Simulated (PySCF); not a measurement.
Values are calculated unless marked as measured or tabulated.
**Si2GeH8NO**

The system: Si2GeH8NO, a small molecule (built as: Ge site whose three back bonds go to SiH3, SiH3, OH; end group NH); neutral, doublet. The structure, one conformer, was relaxed in the gas phase by PBE0-D3(BJ)/def2-SVP. No frequency run checks that it is a minimum.

SMILES: [NH][Ge]([OH])([SiH3])[SiH3]

```tsv
atom	x (Å)	y (Å)	z (Å)
Ge1	-0.092	-0.254	-0.505
Si2	2.104	0.347	0.248
Si3	-1.776	-0.084	1.193
O4	-0.051	-1.942	-1.096
N5	-0.565	0.769	-1.973
H6	3.098	0.143	-0.847
H7	2.088	1.791	0.640
H8	2.480	-0.476	1.436
H9	-1.867	1.342	1.636
H10	-3.098	-0.517	0.651
H11	-1.405	-0.935	2.363
H12	-0.297	-1.967	-2.029
H13	-0.608	1.765	-1.710
```

EPR values by unrestricted B3LYP, IGLO-III on N O Si, def2-TZVP-core on Ge, pcH-1 on H (-core: s and p functions uncontracted, three tight s functions added).

Problem. Predict g and the largest hyperfine couplings. Where does the spin sit?

Solution. g = 2.0027, 2.0032, 2.0103. The spin sits on N5 (96 %, bonded to 1 Ge + 1 H) by Mulliken populations.
| atom | isotope | isotropic (MHz) | dipolar, principal values (MHz) |
| --- | --- | --- | --- |
| N5 | 14N | 26.3 | -40.2, -38.5, 78.7 |
| H13 | 1H | -53.3 | -48.5, -8.5, 57.0 |
| Si3 | 29Si | -61.9 | -15.7, 7.7, 8.0 |
| Si2 | 29Si | -61.3 | -15.6, 7.6, 7.9 |
| Ge1 | 73Ge | 21.6 | -0.9, -0.2, 1.1 |
| H11 | 1H | 12.7 | -1.4, -0.5, 1.9 |

Problem. How do the isotropic couplings move with BHandHLYP?

Solution. N5 26.3 to 36.8 MHz, H13 -53.3 to -64.2 MHz, Si3 -61.9 to -51.3 MHz, Si2 -61.3 to -50.8 MHz.

Hyperfine couplings lack scalar relativity, which matters from Cu on.

The 2 runs behind this took 7.5 min in all, one thread each of Arm Neoverse V1 on a shared host, launched as `OMP_NUM_THREADS=1 python cluster_run.py task.json out`.
